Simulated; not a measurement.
All-electron atom: Es III in [Xe] 4f14 5d10 5f11 6p6 6d2 (not the ground configuration). Method: scalar-relativistic Kohn-Sham, RPBE, spin-polarised, spherical densities, finite nucleus; open shells are filled with parallel spins first (spin-orbit coupling, left out, can overturn this in heavy ions); Fermi nuclear charge, rms radius 5.85 fm (estimated from 0.836 A^(1/3) + 0.57 fm); computed with a radial shooting solver on a logarithmic mesh with Libxc functionals.

Local quantities along the radius. ELF = 1/(1 + alpha^2) is the electron localisation function; alpha = (tau - tau_W)/tau_unif compares the Pauli kinetic energy density with that of the uniform gas (summed over spins); s = |grad rho|/(2 (3 pi^2)^(1/3) rho^(4/3)) is the reduced gradient; 4 pi r^2 rho is in e/bohr; -r V(r) is the screened charge that the Kohn-Sham potential of spin up presents (atomic units). tau is taken from the large components.

r (bohr)    ELF    alpha       s  4 pi r^2 rho  -r V(r)
0.00109   1.000  0.02093  0.9118         36.28    98.25
0.001477  0.999  0.02570  0.8085         51.21    97.95
0.002018  0.999  0.03344  0.7356         70.75    97.55
0.002735  0.998  0.04620  0.6936         93.21    97.02
0.003706  0.995  0.06942  0.6785         116.6    96.31
0.005063  0.986   0.1177  0.6901         136.7    95.36
0.006862  0.953   0.2231  0.7238         146.4    94.16
0.0093    0.818   0.4722  0.7588         142.8    92.60
0.0127    0.501   0.9988  0.7160         131.0    90.54
0.01722   0.335    1.407  0.5015         129.3    88.01
0.02334   0.485    1.031  0.2998         153.6    84.89
0.03188   0.719   0.6250  0.3158         190.8    80.94
0.04321   0.701   0.6525  0.4360         194.4    76.24
0.05856   0.414    1.190  0.4438         163.7    70.64
0.08      0.435    1.139  0.2154         167.9    64.04
0.1084    0.694   0.6636  0.2781         194.3    56.86
0.1469    0.505   0.9898  0.4427         152.3    48.99
0.2007    0.374    1.294  0.1926         126.3    40.59
0.272     0.705   0.6465  0.2608         143.7    32.58
0.3717    0.504   0.9911  0.5387         86.91    25.00
0.5037    0.344    1.382  0.2963         50.87    18.60
0.6826    0.661   0.7161  0.3351         47.76    13.25
0.9326    0.450    1.105  0.5327         28.10    8.851
1.264     0.376    1.287  0.5333         15.18    5.974
1.713     0.460    1.083  0.7227         8.082    4.253
2.34      0.290    1.563   1.233         2.798    3.262
3.172     0.099    3.024   2.086        0.6756    2.710
4.298     0.024    6.416   3.919        0.1197    2.508
5.872     0.002    23.45   11.03       0.01056    2.381
7.958     0.000    208.2   47.01     0.0002831    2.126

On this mesh the ELF has minima near r = 0.017, 0.069, 0.17, 0.43, 1.1 bohr, which separate the shells, and maxima near 0.037 (0.75), 0.11 (0.69), 0.27 (0.71), 0.68 (0.66), 1.7 (0.46).

The calculation behind this took 0.48 s (wall time) on one thread of Arm Neoverse N1. The host was shared with other jobs, which can slow a run.
